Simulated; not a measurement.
Mo I, 42 electrons, occupied as [Kr] 4d5 5s1. All-electron calculation, Dirac Kohn-Sham, exchange-only B88, spin-unpolarised, spherical densities, finite nucleus; open shells fill j = l - 1/2 first; Fermi nuclear charge, rms radius 4.4091 fm. Program: a radial shooting solver on a logarithmic mesh with Libxc functionals.

Normalised radial functions P(r) = r R(r) (large component), r in bohr:

```
   r/bohr * 4p3/2 (the largest magnitude, 0.997, reaches the edge; | marks zero)
 0.003863                             *
 0.005998                             *
 0.009313                             |*
  0.01446                             |*
  0.02245                             |  *
  0.03486                             |    *
  0.05413                             |       *
  0.08405                             |        *
   0.1305                             |    *
   0.2026                       *     |
   0.3146               *             |
   0.4885                         *   |
   0.7585                             |                  *
    1.178                             |                          *
    1.829                             |              *
    2.862                             |  *
    4.444                             *
    6.901                             *
    10.71                             *
```

4p3/2: eigenvalue -36.740 eV, 2 radial nodes at r = 0.162, 0.528 bohr, <r> = 1.25 bohr, 90 % of the charge inside 1.86 bohr.

Run time: the calculation behind this took 0.08 s of wall time on one thread (processor not recorded).
